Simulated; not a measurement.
SiH2Me(NHEt) (C₃H₁₁NSi). Charge 0, multiplicity 1. Geometry r2SCAN-D4/def2-SVP; atoms count from 1.

```xyz
16

C    -1.872    1.445    1.494
C     0.988   -0.234   -1.287
C     1.300   -1.726   -1.198
N    -0.204    0.182   -0.564
Si   -0.234    0.616    1.118
H    -0.060   -0.525    2.088
H     0.924    1.538    1.344
H    -1.919    1.761    2.549
H    -2.714    0.755    1.321
H    -2.022    2.333    0.859
H    -1.058   -0.208   -0.957
H     0.895    0.060   -2.350
H     1.843    0.346   -0.893
H     1.459   -2.035   -0.151
H     2.206   -1.982   -1.772
H     0.467   -2.327   -1.600
```

Estimate the Mulliken populations from the PBE0/def2-TZVP orbitals of the program.


```tsv
atom	charge (e)
C1	-0.51
C2	-0.10
C3	-0.36
N4	-0.43
Si5	0.32
H6	-0.06
H7	-0.05
H8	0.14
H9	0.13
H10	0.14
H11	0.20
H12	0.11
H13	0.11
H14	0.13
H15	0.12
H16	0.10
```
Mulliken values and Mayer orders depend strongly on the basis.

And the Mayer bond orders between bonded heavy atoms (over 0.3)?

C1–Si5 1.02 (1.87 Å); C2–C3 1.01 (1.53 Å); C2–N4 0.98 (1.45 Å); N4–Si5 1.16 (1.74 Å).
